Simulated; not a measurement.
Mc, configuration [Rn] 5f14 6d10 7s2 7p3 (a chosen configuration; the ground configuration is not known).

All-electron calculation, scalar-relativistic Kohn-Sham, PBE, spin-unpolarised, spherical densities, finite nucleus; Fermi nuclear charge, rms radius 6.1 fm (estimated from 0.836 A^(1/3) + 0.57 fm). Program: a radial shooting solver on a logarithmic mesh with Libxc functionals.

Energy parts (hartree):
total: -50426.5347
kinetic: 68430.8327
electron-nucleus: -135892.2668
Hartree: 17753.4846
exchange-correlation: -718.5852

Orbitals (lengths in bohr, moments of r in powers of bohr; <r^-3> diverges for s and p1/2; r(max) is where P^2 peaks; r(90%) holds 90 % of the orbital's charge):
orbital,occ.,eigenvalue (hartree),r(90%),<r^-3>,r(max),<r^2>
1s,2,-7601.724,0.0179,-,0.004877,0.0001275
2s,2,-1568.992,0.0621,-,0.03246,0.001846
2p,6,-1154.635,0.0662,132400,0.03070,0.001988
3s,2,-423.4904,0.152,-,0.09458,0.01210
3p,6,-313.3957,0.170,35270,0.1042,0.01490
3d,10,-250.3281,0.162,2963,0.08664,0.01282
4s,2,-122.7973,0.313,-,0.2100,0.05397
4p,6,-87.22549,0.357,10360,0.2376,0.06975
4d,10,-63.26337,0.377,824.2,0.2407,0.07538
4f,14,-41.53147,0.368,193.4,0.2023,0.06765
5s,2,-32.85953,0.603,-,0.4171,0.2061
5p,6,-20.94141,0.707,3022,0.4818,0.2809
5d,10,-12.12065,0.808,214.5,0.5289,0.3576
5f,14,-4.11468,0.980,38.18,0.5767,0.4972
6s,2,-6.48409,1.21,-,0.8168,0.8260
6p,6,-3.15624,1.53,649.9,0.9941,1.296
6d,10,-0.79906,2.17,29.73,1.252,2.468
7s,2,-0.67848,2.96,-,1.806,4.740
7p,3,-0.15536,4.97,52.01,2.649,12.47

The highest occupied level is 7p at -4.227 eV. The electron density at the nucleus is 5.385e+07 e/bohr^3 (large components only). Summed over all electrons, <r^2> = 96.13 bohr^2, which gives a Langevin (diamagnetic) susceptibility term of -76.1 x 10^-6 cm^3/mol.

Timing: the run behind this needed 0.26 s (wall time) on one thread (processor not recorded).
